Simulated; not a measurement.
ClH8NSi3, SMILES `[SiH3][SiH2]N[SiH2]Cl`. The species carries charge 0 and has multiplicity 1.

```xyz
13

Si   -1.025    1.718   -0.216
Si   -0.278   -0.184   -1.362
N     0.804   -1.120   -0.370
Si    1.051   -0.988    1.313
Cl   -0.385   -1.960    2.433
H     0.094    2.645    0.096
H    -1.988    2.416   -1.112
H    -1.723    1.353    1.045
H     0.421    0.227   -2.612
H    -1.463   -0.988   -1.779
H     1.177   -1.955   -0.802
H     0.968    0.439    1.691
H     2.346   -1.604    1.675
```

Question: What are the harmonic wavenumbers in cm⁻¹ at PBE0-D4/def2-TZVP (finite differences of forces, unscaled)? (Best estimate.)

Answer: The calculation gave: 30, 52, 115, 157, 213, 258, 345, 399, 412, 516, 528, 584, 609, 683, 732, 768, 826, 891, 906, 933, 937, 939, 957, 986, 1204, 2192, 2199, 2215, 2226, 2232, 2252, 2263, 3589.

Question: Is this a minimum?

Answer: Yes, all 33 modes are real.

Question: Give the ideal-gas thermochemistry at 298.15 K and 1 bar (rigid rotor, harmonic oscillator; point group C1, symmetry number 1).

Answer: Zero-point energy 204.3 kJ/mol; H(298) − E = 231.3 kJ/mol; entropy 406.9 J/(mol·K), of which translation 170.6, rotation 122.7, vibration 113.6; G(298) − E = 109.9 kJ/mol. Modes under 100 cm⁻¹ are hindered rotations or soft bends, so the harmonic entropy is rough.

Question: Rotational constants (cm⁻¹)?

Answer: 0.0918, 0.03288, 0.02838.

Wall times of runs on this molecule (13 atoms): PBE0-D4/def2-TZVP relaxation, 84 s; PBE0-D4/def2-TZVP vibrational analysis, 6.3 min. They ran on 4 threads (processor not recorded). The program was a development build.
